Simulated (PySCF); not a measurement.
The vertical singlet excitations below were computed for one of the candidates. Theory: TDDFT wB97X-D/def2-SVPD, vertical, gas phase, core orbitals frozen in the response (PySCF). Geometries: GFN2-xTB, one conformer each.

```
state  E (eV)       f     main configurations (H = HOMO, L = LUMO)
   S1    6.84   0.032                                    H→L (79%)
   S2    7.33   0.039                     H-1→L (65%), H→L+3 (17%)
   S3    7.47   0.071        H→L+3 (29%), H-1→L (23%), H→L+1 (19%)
   S4    7.64   0.014        H→L+1 (59%), H→L+4 (17%), H→L+3 (15%)
   S5    7.87  0.0044  H-1→L+1 (38%), H-1→L+2 (28%), H-1→L+3 (24%)
   S6    8.15   0.011    H-1→L+1 (37%), H-1→L+3 (23%), H-2→L (15%)
   S7    8.29   0.016                     H-2→L (31%), H→L+2 (30%)
   S8    8.31   0.087                     H→L+2 (34%), H-2→L (27%)
```

Triplets computed (Tamm–Dancoff): 6.23, 6.75, 6.85 eV.

Question: Which structure fits? All have the formula C4H9FSi.
A. `C1[SiH2]C[C@@H](F)C1`
B. `C[C@@H]1C[SiH2][C@H]1F`
C. `F[SiH]1CCCC1`
D. `C=C(F)CC[SiH3]`

Answer: B. Its S1, at 6.84 eV, is the lowest among the candidates; the nearest of the others has S1 at 7.28 eV. S1 is HOMO→LUMO (79%). Löwdin shares by element: HOMO carbon 37% or more, fluorine 20%, silicon 20% (atoms not listed hold the other 23%); LUMO silicon 36%, hydrogen 23% or more, carbon 12% or more (atoms not listed hold the other 30%). At the same level the other candidates give, for their lowest levels:
- `C=C(F)CC[SiH3]`: 7.28 eV (f 0.171); 7.44 eV (f 0.404); 8.18 eV (f 0.032); 8.36 eV (f 0.031); 8.47 eV (f 0.003); T1 4.62 eV; HOMO -9.31, LUMO 1.87 eV
- `F[SiH]1CCCC1`: 7.50 eV (f 0.005); 8.18 eV (f 0.004); 8.20 eV (f 0.010); 8.52 eV (f 0.058); 8.81 eV (f 0.067); T1 7.17 eV; HOMO -10.00, LUMO 2.21 eV
- `F[C@H]1CC[SiH2]C1`: 8.04 eV (f 0.014); 8.19 eV (f 0.104); 8.42 eV (f 0.061); 8.55 eV (f 0.002); 8.59 eV (f 0.010); T1 7.50 eV; HOMO -10.32, LUMO 2.04 eV

Time and hardware: 4 timed runs behind this (TDDFT wB97X-D/def2-SVPD; inputs of 15 atoms) needed 32 to 62 s of wall time each, on one thread of Arm Neoverse N1 or Arm Neoverse V1. The hosts were shared with other jobs, which can slow a run.
